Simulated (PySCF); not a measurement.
Species: C6H7NO2Si.
Numbering: `[CH2:1]=[C:2]1[O:3][Si@@H:4]([C:5]#[N:6])[CH:7]=[CH:8][C@@H:9]1[OH:10]`

Cartesian coordinates in Å at the GFN2-xTB level; atoms count from 1:
```
atom  x, y, z in Å
C1    -1.903    1.581   -0.395
C2    -0.928    0.685   -0.357
O3     0.340    0.990   -0.696
Si4    1.579   -0.054   -0.393
C5     2.985    1.113   -0.003
N6     3.892    1.776    0.212
C7     1.011   -0.883    1.194
C8    -0.303   -1.056    1.262
C9    -1.114   -0.772    0.026
O10   -0.554   -1.572   -1.003
H11   -2.910    1.317   -0.133
H12   -1.709    2.599   -0.680
H13    1.946   -0.854   -1.552
H14    1.644   -1.096    2.040
H15   -0.827   -1.409    2.138
H16   -2.176   -0.999    0.170
H17   -0.979   -1.355   -1.841
```

Definitions: NICS(0) = −σiso at the ring centroid; NICS(1) = −σiso and NICS(1)zz = −σzz at ±1 Å along the ring normal z. Level: GIAO PBE0/pcSseg-1 (PySCF, non-relativistic, gas phase) on the GFN2-xTB geometry, one conformer.

Ring bond lengths (Å), with Mayer bond orders in brackets: C2–O3 1.348 (0.98), O3–Si4 1.648 (0.92), Si4–C7 1.879 (0.88), C7–C8 1.327 (1.90), C8–C9 1.505 (1.00), C9–C2 1.518 (0.97).

**Question.** Give the NICS values of each ring in ppm.

**Answer.** 
| ring | type | NICS(0) | NICS(1), two faces | NICS(1)zz, two faces | rms pucker (Å) | centre to ring atoms, mean (Å) |
| --- | --- | --- | --- | --- | --- | --- |
| C2–O3–Si4–C7–C8–C9 | 6-membered ring with O and Si; formal bonds 1 double, 5 single | -2.0 | -3.8 / -6.2 | -2.8 / -10.7 | 0.30 | 1.48 |

**Question.** What do they say, and how far can they be read as aromaticity?

**Answer.** 
- C2–O3–Si4–C7–C8–C9: mean NICS(1)zz -6.7 ppm, shielded. Si4, C9 have four or more neighbours; no verdict on aromaticity is drawn. The two faces differ by 7.9 ppm, so no symmetry operation interchanges them.

**Question.** Give the inner angles of the rings and the Hirshfeld charges of the ring atoms.

**Answer.** 
- C2–O3–Si4–C7–C8–C9: C2 113.4° (+0.064 e), O3 121.2° (-0.194 e), Si4 102.0° (+0.441 e), C7 113.6° (-0.139 e), C8 117.8° (-0.032 e), C9 108.8° (+0.035 e); sum 676.7° against 720° for a flat convex ring.

**Question.** How shielded are the nuclei of the rings and their hydrogens (means over atoms taken as equivalent)?

**Answer.** 
```tsv
atoms	environment	σ isotropic (ppm)	principal values of the symmetric part, first atom (ppm)
C2	vinylic carbon bearing oxygen	24.9	-87.9, 56.1, 106.4
O3	silyl ether oxygen	243.3	174.6, 229.6, 325.8
Si4	oxygen-bound silicon	403.0	351.3, 411.1, 446.5
C7	alkene CH carbon	50.6	-62.5, 42.4, 171.9
C8	alkene CH carbon	29.1	-100.0, 32.7, 154.7
C9	carbinol carbon (C–OH)	113.9	97.1, 103.5, 141.0
H13	Si–H hydrogen	26.16	21.8, 25.7, 31.0
H14	vinylic hydrogen	25.27	24.2, 24.3, 27.3
H15	vinylic hydrogen	24.10	22.7, 23.3, 26.3
H16	methine hydrogen	27.00	24.0, 25.4, 31.6
```

The PBE0/pcSseg-1 NMR shielding run behind this (17 atoms in its input) took 28 s (wall time) on one thread of Intel Xeon 6975P-C, with a peak memory of 1 GiB. The host was shared with other jobs, which can slow a run.
